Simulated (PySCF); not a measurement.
Ga(F)2(Cl)(NH3) (ClF2GaH3N), SMILES N.[F][Ga]([F])[Cl] (of its parts, which are bonded in the computed structure), neutral, multiplicity 1.

The structure is a stationary point at PBE0-D3(BJ)/def2-SVP. The structure was generated by enumeration; whether it is a known compound was not checked.

Calculation: B3LYP/def2-TZVP (PySCF).

```json
{
 "total_energy": "-2641.68459 hartree",
 "point_group": "Cs",
 "highest_occupied_level": "-8.63 eV",
 "lowest_empty_level": "-1.10 eV",
 "orbital_gap": "7.53 eV",
 "dipole_moment": "6.33 D",
 "quadrupole, principal values (traceless, Buckingham form, about the centre of nuclear charge)": "-9.84, -9.21, 19.04 D·Å",
 "mean_static_polarisability": "44.8 bohr³ (6.65 Å³)",
 "polarisability_principal_values": "40.3, 41.9, 52.2 bohr³"
}
```
